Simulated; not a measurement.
Isolated molecules relaxed with PBE0-D4/def2-TZVP; ΔE leaves out vibrations. CBS: MP2 limit from def2 TZ/QZ plus the TZ coupled-cluster correction, frozen cores. This one scheme is used for every species. Functionals use def2-TZVPP. B3LYP here is the variant with VWN-RPA as its local correlation; programs differ in this. Elements past krypton have def2 core potentials. For I outer-core shells are correlated without core-valence functions, which leaves a few kJ/mol of doubt a bond. Each species was taken in one conformer, which may not be the lowest.

Consider the ligand exchange at the Si–N bond: `C[Si](N)(Cl)Cl` + HI → `C[Si](Cl)(Cl)I` + NH₃.

```
             level  ΔE (kcal/mol)
            PBE-D4           -5.8
         revPBE-D4           -5.5
            B97M-V           -2.6
          B3LYP-D4           -3.5
          BHLYP-D4           -3.4
           r2SCAN0           -3.6
             BHLYP           -1.2
CCSD(T)/def2-TZVPP           -2.6
```

Problem. What does CCSD(T)/CBS give? (Estimate.)

Solution. The program gave: -5.0 kcal/mol. The listed levels differ from it by -0.8, -0.5, 2.4, 1.5, 1.6, 1.4, 3.8, 2.4 kcal/mol.

Largest T1 diagnostic among the species: 0.009.

In def2-TZVPP, CCSD(T) changes the Hartree–Fock value by −2.3 kcal/mol (the triples alone add −0.8 kcal/mol) and MP2 changes it by −4.9 kcal/mol. From BLYP to BHLYP (50 % exact exchange), in def2-TZVPP and without D4, ΔE moves by +1.3 kcal/mol.

CCSD(T)/CBS has its own doubt, a few kJ/mol and more with outer-core shells, so smaller differences from it don't rank the levels.

Wall-clock times of runs on species here (2 to 10 atoms): revPBE-D4/def2-TZVPP single point (4 runs), 0.3 to 2.6 s each; PBE0-D4/def2-TZVPP single point (4 runs), 0.35 to 4.2 s each; B3LYP-D4/def2-TZVPP single point (4 runs), 0.4 to 6.5 s each; PBE0-D4/def2-TZVP vibrational analysis (4 runs), 3.6 s to 2.9 min each. They ran on 2 to 4 threads of various AMD EPYC, Arm Neoverse and Intel Xeon processors (where recorded). Some hosts were shared with other jobs. The program was a development build.
